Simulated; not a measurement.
Ac85+, configuration [He] 2s2.

Method: scalar-relativistic Kohn-Sham, PBE, spin-unpolarised, spherical densities, point nucleus; computed with a radial shooting solver on a logarithmic mesh with Libxc functionals.

Energy parts (hartree):
total: -11150.7193
kinetic: 14457.6956
electron-nucleus: -25773.9756
Hartree: 254.8167
exchange-correlation: -89.2559

Orbitals (lengths in bohr, moments of r in powers of bohr; <r^-3> diverges for s and p1/2; r(max) is where P^2 peaks):
| orbital | occ. | eigenvalue (hartree) | r(max) | <r^-3> |
|---|---|---|---|---|
| 1s | 2 | -4364.493 | 0.008589 | - |
| 2s | 2 | -1095.494 | 0.04959 | - |

The highest occupied level is 2s at -29810 eV. The density falls to 0.001 e/bohr^3 at r = 0.23 bohr.

Run time: the calculation behind this needed 0.03 s (wall time) on one thread (processor not recorded).
